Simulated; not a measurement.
`O[SiH2]C[SiH](O)F` + `[NH2][GeH3]` → `O[SiH](F)[NH][GeH3]` + `C[SiH2]O`  (ligand exchange at the Si–C bond)

Isolated molecules relaxed with PBE0-D4/def2-TZVP; ΔE leaves out vibrations. CCSD(T)/CBS adds triple-zeta CCSD(T) − MP2 to the extrapolated MP2 energy (def2 sets, frozen cores). This one scheme is used for every species. Functionals use def2-TZVPP. For Ge outer-core shells are correlated without core-valence functions, which leaves a few kJ/mol of doubt a bond. Scalar relativity is left out up to krypton. One conformer a species, not always the lowest.

`O[SiH2]C[SiH](O)F`:

Z-matrix (Å, degrees):
```
Si
C 1 1.857
O 1 1.666 2 105.2
H 1 1.489 2 112.2 3 119.0
H 1 1.487 2 111.4 3 -119.4
Si 2 1.861 1 114.2 3 42.5
H 2 1.096 1 108.9 3 -78.3
H 2 1.096 1 108.7 3 165.0
H 3 0.958 1 118.1 2 -179.6
O 6 1.626 2 111.0 1 -55.0
F 6 1.602 2 106.5 1 66.0
H 6 1.477 2 114.1 1 -176.6
H 10 0.967 6 113.9 2 35.8
```

`[NH2][GeH3]`:

Cartesian coordinates in Å:
```
N 0.928 -0.695 -0.084
Ge -0.589 0.315 0.194
H 0.925 -1.198 -0.961
H 1.784 -0.160 -0.033
H -0.443 0.965 1.578
H -0.823 1.426 -0.857
H -1.782 -0.653 0.162
```

`O[SiH](F)[NH][GeH3]`:

```xyz
11

O     0.265   -2.008   -0.322
Si   -0.427   -1.113    0.852
F     0.105   -1.506    2.305
N    -0.059    0.529    0.621
Ge    0.159    1.405   -0.988
H     1.208   -1.908   -0.470
H    -1.854   -1.479    0.816
H    -0.065    1.132    1.429
H     1.466    0.946   -1.658
H     0.225    2.904   -0.664
H    -1.023    1.098   -1.922
```

`C[SiH2]O`:

Cartesian coordinates in Å:
```
C -0.018 -0.793 -0.865
Si -0.187 0.698 0.240
O 0.019 0.331 1.837
H -0.206 -0.515 -1.906
H -0.735 -1.569 -0.585
H 0.987 -1.219 -0.811
H -1.555 1.263 0.150
H 0.802 1.730 -0.188
H 0.894 0.073 2.127
```

(1) Is it downhill or uphill in electronic energy at CCSD(T)/CBS, and by how much? (An estimate is asked.)

(2) What do these levels give: PBE-D4, PBE0-D4, B2PLYP, PBE0, HF/def2-TZVPP, CCSD/CBS(def2)? (Estimate.)

Largest T1 diagnostic among the species: 0.012.

## Answers

(1) The program gave: Downhill: ΔE = -0.58 eV.

(2) The program gave: PBE-D4 -0.48, PBE0-D4 -0.52, B2PLYP -0.61, PBE0 -0.54, HF/def2-TZVPP -0.76, CCSD/CBS(def2) -0.61 eV.

In def2-TZVPP, CCSD(T) changes the Hartree–Fock value by +0.17 eV (the triples alone add +0.03 eV) and MP2 changes it by +0.16 eV. From PBE to PBE0 (25 % exact exchange), in def2-TZVPP and without D4, ΔE moves by −0.04 eV.

Wall times of runs on species here (7 to 13 atoms): PBE0-D4/def2-TZVPP single point (4 runs), 1.4 to 6 s each on 2 threads, plus one NVIDIA H100 GPU for one of the runs; PBE-D4/def2-TZVPP single point (4 runs), 1.2 to 4.5 s each on 2 threads, plus one NVIDIA H100 GPU for one of the runs; CCSD(T)/def2-TZVPP single point (4 runs), 7.5 to 56 s each on 2 threads, plus one NVIDIA H100 GPU for 2 of the runs; PBE0-D4/def2-TZVP relaxation (4 runs), 9 to 35 s each on 2 threads, plus one NVIDIA H100 GPU for 2 of the runs; PBE0-D4/def2-TZVP vibrational analysis (3 runs), 38 s to 2.1 min each on 2 threads, plus one NVIDIA H100 GPU for one of the runs. The processor was AMD EPYC 7R13 (where recorded). Some hosts and some GPUs were shared with other jobs. The program was a development build.
